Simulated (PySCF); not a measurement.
3-chloropyridine (SMILES Clc1cccnc1)

Geometry:
| atom | x (Å) | y (Å) | z (Å) |
| --- | --- | --- | --- |
| Cl1 | 2.881 | 0.929 | -0.106 |
| C2 | 1.270 | 0.309 | -0.051 |
| C3 | 0.179 | 1.174 | -0.023 |
| C4 | -1.093 | 0.612 | 0.021 |
| C5 | -1.211 | -0.778 | 0.035 |
| N6 | -0.165 | -1.598 | 0.009 |
| C7 | 1.052 | -1.071 | -0.033 |
| H8 | 0.332 | 2.255 | -0.036 |
| H9 | -1.982 | 1.246 | 0.044 |
| H10 | -2.201 | -1.247 | 0.069 |
| H11 | 1.907 | -1.756 | -0.055 |

The calculation used quadratic response CAM-B3LYP/def2-TZVPD first hyperpolarisability, Taylor convention, gas phase in PySCF. Geometry: PBE0-D3(BJ)/def2-SVP.

(1) What is the first hyperpolarisability, and how does it disperse?

(2) Which lowest excitations, dipole and polarisabilities go with it?

## Answers

(1) In au, Taylor convention; the vector part is βᵢ = ⅓ Σⱼ (βᵢⱼⱼ + βⱼᵢⱼ + βⱼⱼᵢ); β∥ is 3/5 of the vector part along the dipole, the dipole points from − to +:
```csv
process,λ (nm),β vector norm,β∥,β HRS,depolarisation ratio
"static β(0;0,0)",∞,105.2,-38.0,42.4,5.51
"second harmonic β(−2ω;ω,ω)",1907,114.0,-40.5,45.8,5.61
"Pockels β(−ω;ω,0)",1907,108.0,-38.8,–,–
"second harmonic β(−2ω;ω,ω)",1064,137.6,-47.4,55.0,5.86
"Pockels β(−ω;ω,0)",1064,114.7,-40.7,–,–
```

(2) S1 5.02 eV (f = 0.005); S2 5.30 eV (f = 0.052); S3 5.40 eV (f = 0.000); dipole 2.08 D; isotropic α 78.3 au static, 78.6 au at 1907 nm, 79.3 au at 1064 nm, 79.5 au at 953.5 nm, 82.3 au at 532 nm.

Cost: the PySCF run behind this (11 atoms in its input) took 76 s of wall time on one thread of Intel Xeon Platinum 8259CL, with a peak memory of 1.2 GiB. The host was shared, so the time is rough.
